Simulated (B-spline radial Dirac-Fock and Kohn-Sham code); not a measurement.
How the binding energies of At¹²⁺ add up

System: the At¹²⁺ ion, configuration [Xe] 4f14 5d5; nuclear rms radius 5.5391 fm (A = 210).

Level of theory: Dirac-Fock (average of configuration) total-energy differences with a finite nucleus, the Breit interaction including its frequency dependence, and self-energy and vacuum-polarisation corrections; an atomic code on a B-spline grid. The model has no electron correlation. Energies are counted from the vacuum level.

All terms are in eV, carry their sign (relaxation lowers the binding energy) and add up to the binding energy; ⟨r⟩ is the mean radius of the orbital in the initial state.

| subshell | −ε (Koopmans) | relaxation | Breit | self-energy | vacuum polarisation | binding energy | ⟨r⟩ (bohr) |
| --- | --- | --- | --- | --- | --- | --- | --- |
| 1s | 96598.6 | -91.44 | -365.20 | -249.53 | 55.87 | 95948.3 | 0.015 |
| 2s | 17842.4 | -52.44 | -43.49 | -38.75 | 8.26 | 17716.0 | 0.064 |
| 2p1/2 | 17136.4 | -57.66 | -71.89 | -2.03 | 0.69 | 17005.5 | 0.052 |
| 2p3/2 | 14532.6 | -52.98 | -40.63 | -3.36 | -0.26 | 14435.3 | 0.061 |
| 3s | 4587.5 | -27.09 | -8.32 | -9.06 | 1.90 | 4544.9 | 0.165 |
| 3p1/2 | 4269.7 | -28.44 | -14.13 | -0.69 | 0.18 | 4226.6 | 0.156 |
| 3p3/2 | 3675.4 | -25.90 | -7.41 | -0.87 | -0.08 | 3641.2 | 0.173 |
| 3d3/2 | 3163.8 | -29.22 | -6.22 | 0.61 | -0.09 | 3128.9 | 0.150 |
| 3d5/2 | 3039.9 | -28.35 | -4.05 | 0.28 | -0.08 | 3007.7 | 0.155 |
| 4s | 1280.3 | -9.22 | -1.83 | -2.33 | 0.49 | 1267.4 | 0.363 |
| 4p1/2 | 1139.8 | -9.27 | -3.18 | -0.14 | 0.04 | 1127.2 | 0.363 |
| 4p3/2 | 989.2 | -7.94 | -1.45 | -0.18 | -0.02 | 979.6 | 0.396 |
| 4d3/2 | 761.0 | -8.09 | -0.98 | 0.17 | -0.03 | 752.1 | 0.398 |
| 4d5/2 | 732.7 | -7.68 | -0.48 | 0.09 | -0.02 | 724.6 | 0.409 |
| 4f5/2 | 434.4 | -7.98 | 0.05 | 0.13 | -0.02 | 426.6 | 0.410 |
| 4f7/2 | 427.7 | -7.76 | 0.26 | 0.11 | -0.02 | 420.3 | 0.416 |
| 5s | 409.4 | -1.45 | -0.40 | -0.54 | 0.12 | 407.2 | 0.777 |
| 5p1/2 | 354.2 | -1.35 | -0.66 | -0.02 | 0.01 | 352.2 | 0.811 |
| 5p3/2 | 320.6 | -1.07 | -0.28 | -0.03 | -0.01 | 319.2 | 0.878 |
| 5d | 238.2 | -0.76 | -0.08 | 0.03 | -0.01 | 237.4 | 1.002 |

For the deepest level, K (1s), the Breit terms make up -0.381 % of the binding energy, QED -0.202 % and orbital relaxation -0.095 %.

Going to the tabulated ground configuration of the next ion removes an electron from O4,5 (5d), computed at 237.4 eV. NIST lists 236 ± 3 eV as the ionisation energy of this species (theoretical), -1.42 eV from the computed value, within the stated uncertainty.
